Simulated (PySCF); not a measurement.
Dipole moment (D) of eight silicon and germanium compounds: PBE beside HF, computed with PySCF for isolated molecules in the bases named; differences from unrounded values. The eight are the first of their class met in an unordered collection, after screening for sound electronic states; none was chosen by its value, except that the dipole had to exceed 0.05 D. Each molecule has one DFT geometry for both levels.

| molecule | basis | HF | PBE | difference |
|---|---|---|---|---|
| ethenyl silylformate (C3H6O2Si), SMILES O=C(OC=C)[SiH3] | def2-TZVP | 1.95 | 1.57 | -0.38 |
| C2H5ClOSi, SMILES C=C[Si@H](O)Cl | def2-TZVP | 2.40 | 2.13 | -0.28 |
| CH6GeO3, SMILES C[O][GeH]([OH])[OH] | def2-TZVP | 1.72 | 1.51 | -0.21 |
| ClF3H2OSi2, SMILES F[Si](F)(F)O[SiH2]Cl | def2-TZVP | 2.33 | 1.98 | -0.35 |
| CH10FNSi3, SMILES [Si@H]([SiH2]F)([SiH2]C)N | def2-TZVP | 1.99 | 1.81 | -0.19 |
| Si(F)2(Cl)(vinyl) (C2H3ClF2Si), SMILES C=C[Si](F)(F)Cl | def2-TZVP | 2.85 | 2.48 | -0.37 |
| Si(F)2(OH)(OSiH3) (F₂H₄O₂Si₂), SMILES O[Si](F)(O[SiH3])F | def2-TZVP | 0.76 | 0.75 | -0.01 |
| C4H5NSi, SMILES C(#N)C1=CC[SiH2]1 | def2-TZVP | 5.12 | 4.67 | -0.45 |

PBE lies below HF in 8 and above it in 0 of the eight; the mean signed difference is -0.28 and the largest -0.45 D.
